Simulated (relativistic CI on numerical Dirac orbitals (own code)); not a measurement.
# Lv56+: sensitivity of the levels to the model

Base calculation: Dirac-Coulomb-Breit CI, orbitals from a KLI potential per configuration, a model potential for QED, unscaled Slater integrals.

Configurations in the expansion (outside the closed core [Kr]): 4d¹⁰4f¹⁴, 4d¹⁰4f¹³5s, 4d¹⁰4f¹²5s², 4d¹⁰4f¹³5p, 4d¹⁰4f¹²5s5p, 4d⁹4f¹⁴5s, 4d⁹4f¹³5s², 4d¹⁰4f¹³5d, 4d¹⁰4f¹²5s5d, 4d¹⁰4f¹²5p², 4d⁹4f¹³5s5p, 4d⁹4f¹⁴5p, 4d¹⁰4f¹³5f, 4d¹⁰4f¹²5p5d, 4d⁸4f¹⁴5s², 4d¹⁰4f¹³6s. Levels of other configurations are missing.

Variants: (1) Breit term removed; (2) one mean potential for all configurations. Shifts of the energy above 4d¹⁰4f¹⁴ ¹S0, in eV, for the lowest level and the first level of each name with at least 55 % of one term (blank where a level changes its place among those of its configuration and J or its character, or is not in the variant):

| Level | Base | Δ(1) | Δ(2) |
| --- | --- | --- | --- |
| 4d¹⁰4f¹⁴ ¹S0 | 0.00 | 0.00 | 0.00 |
| 4d¹⁰4f¹³5s ³F°4 | 440.31 | -2.74 | -1.67 |
| 4d¹⁰4f¹³5s ³F°2 | 486.49 | -1.69 | -1.68 |
| 4d¹⁰4f¹³5p ³D3 | 563.00 | -5.28 | -1.77 |
| 4d¹⁰4f¹³5p ³G3 | 609.35 | -3.99 | -1.75 |
| 4d¹⁰4f¹²5s² ³H6 | 893.15 | -5.40 | -1.29 |
| 4d¹⁰4f¹²5s² ³F4 | 895.37 | -5.86 | -1.31 |
| 4d¹⁰4f¹³5p ³G5 | 925.41 | -1.37 | -1.70 |
| 4d¹⁰4f¹³5p ³F4 | 930.23 | -1.47 | -1.68 |
| 4d¹⁰4f¹²5s² ³H5 | 938.29 | -4.40 | -1.10 |
| 4d¹⁰4f¹²5s² ³F3 | 942.04 | -4.83 | -1.12 |
| 4d¹⁰4f¹²5s² ³P2 | 949.77 | -4.92 | -1.16 |
| 4d¹⁰4f¹²5s² ¹I6 | 951.11 | -3.95 | -1.16 |
| 4d¹⁰4f¹²5s² ³P1 | 955.01 | -5.41 | -1.19 |
| 4d¹⁰4f¹³5p ³D1 | 968.88 | -0.43 | -1.69 |
| 4d¹⁰4f¹²5s² ³H4 | 986.05 | -3.30 | -0.91 |
| 4d⁹4f¹⁴5s ³D3 | 1006.77 | -0.31 | -1.91 |
| 4d⁹4f¹⁴5s ¹D2 | 1009.69 | -0.34 | -1.91 |
| 4d¹⁰4f¹²5s5p ³P°0 | 1029.35 | -9.16 | -1.63 |

At this charge energies of transitions that change n are usually good to better than 1 %, and those within a shell (Δn = 0) to a few per cent.

Ionisation energy from the two ground configurations alone: base 3470.1 eV; Breit term removed 3471.65 eV.

LS names give the leading component of a level, which can be under half, so a name can repeat, a term be missing and a line seem to break the LS rules.

Time and hardware: 3 timed runs behind this took 0.87 to 1.5 s of wall time each, on one thread (processor not recorded).
